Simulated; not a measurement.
Input (wB97X/def2-TZVPD):

Input:
```yaml
crystal:
  periodic: [false, false, false]
  atoms:
    - {symbol: Nb, position_ang: [-0.09995977, 0.06261647, 0.10353351]}
    - {symbol: O, position_ang: [-1.17546047, -1.25676032, -0.34728784]}
    - {symbol: O, position_ang: [-0.21364113, 1.40606345, -1.02912861]}
    - {symbol: F, position_ang: [1.69012927, -0.41796668, 0.75182862]}
basis:
  gaussian:
    orbitals: def2-TZVPD
hamiltonian:
  xc: {name: wB97X}
total_charge: -1
magnetization: {spin_polarized: true, initial_magnetization: 1}
```

Output:

```
Functional definition: wB97X
integrals: 0.10 GiB planned
907 factors; their error is unknown
integrals: 0.13 GiB planned
245 factors; integrals over basis functions are off by at most 1.6e-5 eV
mean field: 1.07 GiB planned
mean field evaluation 1: about -8357.5019 eV, gradient 5.0e1 eV
mean field evaluation 2: about -8283.3725 eV, gradient 1.6e2 eV
mean field evaluation 4: about -8368.2310 eV, gradient 4.1e0 eV
mean field evaluation 8: about -8368.3411 eV, gradient 1.2e-1 eV
mean field evaluation 16: about -8368.3771 eV, gradient 4.1e-3 eV
mean field -8368.37714586 eV, -307.5321878205 hartree, gradient 8.6e-5 eV, S^2 0.751684; 0 other end points of the search recorded, 0 dependent functions left out
reference -8368.37711856 eV, -307.5321868173 hartree; 20, 19 occupied and 140, 141 virtual orbitals, 907 factors
Total energy: -8368.37711856 eV, -307.5321868173 hartree
```
